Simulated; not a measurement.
Z-matrix (Å, degrees):
```
Zr
F 1 1.9254
O 1 1.9257 2 108.39
H 3 0.9578 1 174.58 2 179.68
O 1 1.9257 2 108.41 3 -120.00
H 5 0.9578 1 174.68 2 178.93
O 1 1.9258 2 108.43 3 120.01
H 7 0.9578 1 174.50 2 -179.73
```
Charge 0, multiplicity 1.

Level of theory: frozen-core CCSD(T)/def2-TZVPP // r2SCAN-D4/def2-SVP.

- HF energy: -372.75473 Ha
- MP2 correlation energy: -1.32879 Ha

### Question
Estimate the CCSD correlation energy, the (T) correction, the total energy and the T1 diagnostic.

### Answer

```yaml
CCSD correlation energy: -1.32389 Ha
"(T) correction": -0.05035 Ha
CCSD(T) total energy: -374.12898 Ha
T1 diagnostic: 0.017
```
